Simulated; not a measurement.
Reactions of `F[B]([ZnH])CCl`.

Gas-phase electronic energies from the program, PBE0-D4/def2-TZVP geometries. CCSD(T)/CBS is the MP2 limit (def2-TZVPP, def2-QZVPP) plus CCSD(T) − MP2 in def2-TZVPP, frozen cores. This one scheme is used for every species, atoms too. No spin–orbit coupling; open shells (•) take unrestricted orbitals. Spin–orbit coupling would lower the free atoms: a little for B, C, Cl, F. Bonds to Zn are less sure, by a few kJ/mol each and by 10 to 20 or more in all where they break to atoms, as the def2 sets lack core-valence functions. Scalar relativity is left out up to krypton. One conformer a species, not always the lowest.

(1) Order these by ΔE at CCSD(T)/CBS, lowest first. (Best estimate.)
A. `F[B]([ZnH])CCl` → `B[CH](Cl)[Zn][F]`
B. `F[B]([ZnH])CCl` → B• + C• + Cl• + F• + 3 H• + Zn (atom)
C. `F[B]([ZnH])CCl` + CH₄ → `CB(F)CCl` + `[ZnH2]`
D. `F[B]([ZnH])CCl` + `CBCl` → `FB(Cl)CCl` + `C[BH][ZnH]`
E. `F[B]([ZnH])CCl` + `[SiH3]S` → `FB(CCl)[SiH2]S` + `[ZnH2]`
F. `F[B]([ZnH])CCl` + HCl → `FB(Cl)CCl` + `[ZnH2]`
G. `F[B]([ZnH])CCl` + `CC(C)F` → `C[CH](F)[ZnH]` + `CB(F)CCl`

Largest T1 diagnostic: 0.017, for Zn (atom).

## Answers

(1) F (-109.9 kJ/mol), C (-28.1 kJ/mol), G (-17.3 kJ/mol), E (-4.2 kJ/mol), A (+8.4 kJ/mol), D (+19.5 kJ/mol), B (+2555.5 kJ/mol).

Wall-clock times of runs on species here (2 to 11 atoms): PBE0-D4/def2-TZVPP single point (13 runs), 0.2 to 8.1 s each; CCSD(T)/def2-TZVPP single point (8 runs), 0.25 s to 4.5 min each. They ran on 2 to 4 threads of various AMD EPYC and Arm Neoverse processors (where recorded). Some hosts were shared with other jobs. The program was a development build.
